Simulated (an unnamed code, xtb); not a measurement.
**CHGaO2: which of two structures lies lower**

We compare X, a singlet given by its coordinates, with Y, a singlet given by its coordinates. Both are isolated molecules in the gas phase, relaxed with PBE-D3(BJ)/def2-SVP.

X (Å):

| atom | x (Å) | y (Å) | z (Å) |
| --- | --- | --- | --- |
| C | 0.2088 | 0.2090 | -0.7657 |
| Ga | -0.9400 | 1.5272 | 0.4264 |
| O | -0.8843 | -0.4128 | -0.7822 |
| O | 1.2600 | -0.2821 | -1.4173 |
| H | 0.9657 | -1.1321 | -1.8408 |

Close contacts (Å): C1–Ga2 2.12, C1–O3 1.26, C1–O4 1.33, Ga2–O3 2.29, O4–H5 0.99.

Y (Å):

| atom | x (Å) | y (Å) | z (Å) |
| --- | --- | --- | --- |
| C | 0.5408 | -0.3372 | -0.9563 |
| Ga | -1.4143 | 1.1706 | -0.5944 |
| O | 0.7497 | 0.8657 | -0.5996 |
| O | -0.6316 | -0.7970 | -1.1343 |
| H | 1.4204 | -1.0154 | -1.1192 |

Close contacts (Å): C1–Ga2 2.50, C1–O3 1.27, C1–O4 1.27, Ga2–O3 2.19, Ga2–O4 2.19, C1–H5 1.12.

**Question.** Estimate which is lower in electronic energy at CCSD(T)/def2-TZVPP, and by roughly how much.

**Answer.** The CCSD(T)/def2-TZVPP calculation puts structure Y lower, by 35.5 kcal/mol.

How the difference moves with the method:

```
              level             geometry  E(Y) − E(X) (kcal/mol)  departure from the last row (kcal/mol)  job, with rough time for the two
           GFN2-xTB             GFN2-xTB                     −51.5                                   −15.9                      optimisation
          HF/STO-3G             GFN2-xTB                     −19.9                                   +15.6               single point, 4.6 s
 r2SCAN-D4/def2-SVP             GFN2-xTB                     −37.4                                    −1.8               single point, 6.6 s
PBE-D3(BJ)/def2-SVP  PBE-D3(BJ)/def2-SVP                     −35.0                                    +0.5                optimisation, 35 s
      HF/def2-TZVPP  PBE-D3(BJ)/def2-SVP                     −37.3                                    −1.8           part of the CCSD(T) run
     MP2/def2-TZVPP  PBE-D3(BJ)/def2-SVP                     −37.0                                    −1.5           part of the CCSD(T) run
 CCSD(T)/def2-TZVPP  PBE-D3(BJ)/def2-SVP                     −35.5                                                     single point, 3.4 min
```

The levels shown agree on the order. The largest departure from CCSD(T)/def2-TZVPP is that of GFN2-xTB, 15.9 kcal/mol.

With harmonic frequencies from PBE-D3(BJ)/def2-SVP (ideal gas, rigid rotor, one conformer each, 200 K, 1 atm): the zero-point term adds +0.3 kcal/mol; ΔH is −35.3 and ΔG −34.9 kcal/mol.

The correlated steps freeze 12 core orbitals; the filled d shell of Ga is correlated, in a basis made for valence electrons. Codes used: unnamed code, xtb 6.7.1; the last row on 1 thread of Intel(R) Xeon(R) Processor @ 2.50GHz (Skylake/Cascade Lake) on a shared host.

Wall times with 5 atoms in the input: unnamed code (10 runs), 2.1 s to 1.7 min each. They ran on one thread of Intel Xeon at 2.5 GHz (Skylake/Cascade Lake). Each time covers all that its run computed. The machines were shared with other jobs. The unnamed code was a development build.
